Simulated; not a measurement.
Reactions of CH5BOSi (`[SiH3]C1BO1`).

Computed with an electronic-structure code on PBE0-D4/def2-TZVP structures; ΔE is electronic, products minus reactants. CBS: MP2 limit from def2 TZ/QZ plus the TZ coupled-cluster correction, frozen cores. This one scheme is used for every species. Functionals use def2-TZVPP. For Ga outer-core shells are correlated without core-valence functions, which leaves a few kJ/mol of doubt a bond. Scalar relativity is left out up to krypton. One conformer a species, not always the lowest.

```json
{"reaction": "`[SiH3]C1BO1` + `CC1N[SiH2]1` → `CC1[SiH2]N1[SiH3]` + `B1CO1`", "ωB97M-V (kJ/mol)": "-71"}
{"reaction": "`[SiH3]C1BO1` + `C[O][Ga]([NH2])[Cl]` → `[NH2][Ga]([Cl])[O][SiH3]` + `CC1BO1`", "ωB97M-V (kJ/mol)": "-176"}
{"reaction": "`[SiH3]C1BO1` + `N=CF` → `F/C=N/[SiH3]` + `B1CO1`", "ωB97M-V (kJ/mol)": "-52"}
{"reaction": "`[SiH3]C1BO1` + H₂ → `B1CO1` + SiH₄", "ωB97M-V (kJ/mol)": "-27"}
{"reaction": "`[SiH3]C1BO1` + `[OH][Ga]([OH])[F]` → `[OH][Ga]([F])[O][SiH3]` + `B1CO1`", "ωB97M-V (kJ/mol)": "-101"}
{"reaction": "`[SiH3]C1BO1` + `O[Si](O)(F)Cl` → `O[Si](F)(Cl)O[SiH3]` + `B1CO1`", "ωB97M-V (kJ/mol)": "-106"}
{"reaction": "`[SiH3]C1BO1` + `OB(O)Cl` → `OB(Cl)O[SiH3]` + `B1CO1`", "ωB97M-V (kJ/mol)": "-92"}
{"reaction": "`[SiH3]C1BO1` + `C=C=CN` → `C=C=C(N)[SiH3]` + `B1CO1`", "ωB97M-V (kJ/mol)": "-10"}
{"reaction": "`[SiH3]C1BO1` + `FC(Cl)Cl` → `[SiH3]C(Cl)Cl` + `FC1BO1`", "ωB97M-V (kJ/mol)": "-8"}
{"reaction": "`[SiH3]C1BO1` + `CC[SiH](Cl)Cl` → `[SiH3]C[SiH](Cl)Cl` + `CC1BO1`", "ωB97M-V (kJ/mol)": "-30"}
```

Give the CCSD(T)/CBS values in the same order. (An estimate is asked.)

The program gave: -72, -179, -51, -24, -102, -108, -93, -11, -9, -30 kJ/mol.

Largest T1 diagnostic: 0.016, for `B1CO1`.

Wall times of runs on species here (2 to 14 atoms): PBE0-D4/def2-TZVPP single point (24 runs), 0.05 to 13 s each on 2 to 4 threads, plus one NVIDIA H100 GPU for one of the runs; PBE0-D4/def2-TZVP vibrational analysis (19 runs), 0.15 s to 4 min each on 2 to 4 threads, plus one NVIDIA H100 GPU for one of the runs. They ran on various AMD EPYC, Arm Neoverse and Intel Xeon processors (where recorded). Some hosts and some GPUs were shared with other jobs. The program was a development build.
